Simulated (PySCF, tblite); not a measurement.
Species: C₄H₁₂NPSi₂.
Structure used (GFN2-xTB), in Å, numbered top down from 1:
```
atom  x, y, z in Å
C1    -2.8491    0.6029   -1.3803
C2    -1.8004    0.2531   -0.6402
C3    -1.0710    1.1730    0.1969
C4     0.0339    0.8996    0.9022
N5     0.7654   -0.2899    0.9013
Si6    1.1267   -0.9220    2.4879
Si7    1.2886   -1.0245   -0.5883
P8     0.9592    0.4703   -2.2147
H9    -3.3878   -0.1106   -1.9792
H10   -3.1973    1.6221   -1.4169
H11   -1.4740   -0.7793   -0.6211
H12   -1.4878    2.1674    0.2867
H13    0.4245    1.6558    1.5769
H14    1.8181    0.1283    3.2391
H15   -0.1334   -1.2704    3.1474
H16    1.9669   -2.0913    2.2699
H17    2.6991   -1.3865   -0.3948
H18    0.5356   -2.2501   -0.8893
H19    1.8170   -0.1664   -3.0942
H20    1.9607    1.3290   -1.7924
```

Computed with PBE0/pcSseg-1 in PySCF (dipole) on a GFN2-xTB geometry, gas phase.

Take the most abundant isotopes and a rigid rotor. The values belong to one conformer with, in the numbering `[CH2:1]=[CH:2]/[CH:3]=[CH:4]\[N:5]([SiH3:6])[SiH2:7][PH2:8]`, C1–C2–C3–C4 -176°, C3–C4–N5–Si6 -131°, C4–N5–Si7–P8 12°, N5–Si7–P8–H 162° and 70°.

Task: Give the principal moments of inertia and the rotational constants in GHz.

Result: Ia = 346.88, Ib = 571.23, Ic = 793.61 u·Å²; 505379 MHz·u·Å²/I gives 1457, 884.7 and 636.8 MHz, that is A = 1.4569, B = 0.8847, C = 0.6368 GHz.

Task: What kind of rotor is it?

Result: An asymmetric top. Ray's parameter κ = (2B − A − C)/(A − C) = -0.395; −1 is the prolate and +1 the oblate limit.

Task: What does the inertial defect say?

Result: Not planar: Δ = Ic − Ia − Ib = -124.49 u·Å². For a rigid frame Δ = −2 Σ m c², so Σ m c² = 62.25 u·Å² lies off the ab plane: 20.40 from hydrogen and 41.85 from heavier atoms. The atom farthest from that plane is 2.04 Å away.

Task: Predict some low-J microwave lines.

Result: The dipole components are |μa| = 1.03 D, |μb| = 0.36 D, |μc| = 0.26 D. Intensities carry the squares of the components, which stand as 1.00 : 0.12 : 0.07 (a : b : c). Some lines, for components of 0.1 D or more:

```json
{"type": "c", "branch": "Q", "J(Ka,Kc)": "2(1,2) ← 2(0,2)", "MHz": "389", "lower level (cm⁻¹)": "0.150"}
{"type": "c", "branch": "Q", "J(Ka,Kc)": "1(1,1) ← 1(0,1)", "MHz": "572", "lower level (cm⁻¹)": "0.051"}
{"type": "a", "branch": "Q", "J(Ka,Kc)": "2(1,1) ← 2(1,2)", "MHz": "744", "lower level (cm⁻¹)": "0.163"}
{"type": "b", "branch": "Q", "J(Ka,Kc)": "1(1,0) ← 1(0,1)", "MHz": "820", "lower level (cm⁻¹)": "0.051"}
{"type": "b", "branch": "Q", "J(Ka,Kc)": "2(1,1) ← 2(0,2)", "MHz": "1133", "lower level (cm⁻¹)": "0.150"}
{"type": "a", "branch": "R", "J(Ka,Kc)": "1(0,1) ← 0(0,0)", "MHz": "1522", "lower level (cm⁻¹)": "0.000"}
{"type": "c", "branch": "Q", "J(Ka,Kc)": "2(2,1) ← 2(1,1)", "MHz": "1717", "lower level (cm⁻¹)": "0.188"}
{"type": "b", "branch": "Q", "J(Ka,Kc)": "2(2,0) ← 2(1,1)", "MHz": "1781", "lower level (cm⁻¹)": "0.188"}
{"type": "b", "branch": "R", "J(Ka,Kc)": "2(0,2) ← 1(1,1)", "MHz": "2406", "lower level (cm⁻¹)": "0.070"}
{"type": "a", "branch": "R", "J(Ka,Kc)": "2(1,2) ← 1(1,1)", "MHz": "2795", "lower level (cm⁻¹)": "0.070"}
{"type": "a", "branch": "R", "J(Ka,Kc)": "2(0,2) ← 1(0,1)", "MHz": "2978", "lower level (cm⁻¹)": "0.051"}
{"type": "a", "branch": "R", "J(Ka,Kc)": "2(1,1) ← 1(1,0)", "MHz": "3291", "lower level (cm⁻¹)": "0.078"}
{"type": "c", "branch": "R", "J(Ka,Kc)": "2(1,1) ← 1(0,1)", "MHz": "4111", "lower level (cm⁻¹)": "0.051"}
{"type": "b", "branch": "R", "J(Ka,Kc)": "2(2,1) ← 1(1,0)", "MHz": "5008", "lower level (cm⁻¹)": "0.078"}
{"type": "c", "branch": "R", "J(Ka,Kc)": "2(2,1) ← 1(1,1)", "MHz": "5256", "lower level (cm⁻¹)": "0.070"}
```

Task: Estimate the classical rotational partition function at 10 K, 25 K and 200 K.

Result: Point group C1, symmetry number σ = 1; q = (√π/σ)·√((kT/h)³/(ABC)), k/h = 20836.6 MHz/K: 5880 at 10 K, 23300 at 25 K, 526000 at 200 K.

Its GFN2-xTB frequencies are all real (lowest 42 cm⁻¹). These are rigid-rotor constants of the computed structure; measured ground-state constants (B0) also hold zero-point vibration. A rigid rotor knows nothing of internal rotation, which can split or shift real lines. Quadrupole hyperfine structure (14N) is left out.

The run took 83 s of wall time on Arm Neoverse N1, one thread, shared host, and the process peaked at 1.1 GiB of memory. This is the PBE0/pcSseg-1 job that gave the dipole, with the shieldings it also computed.
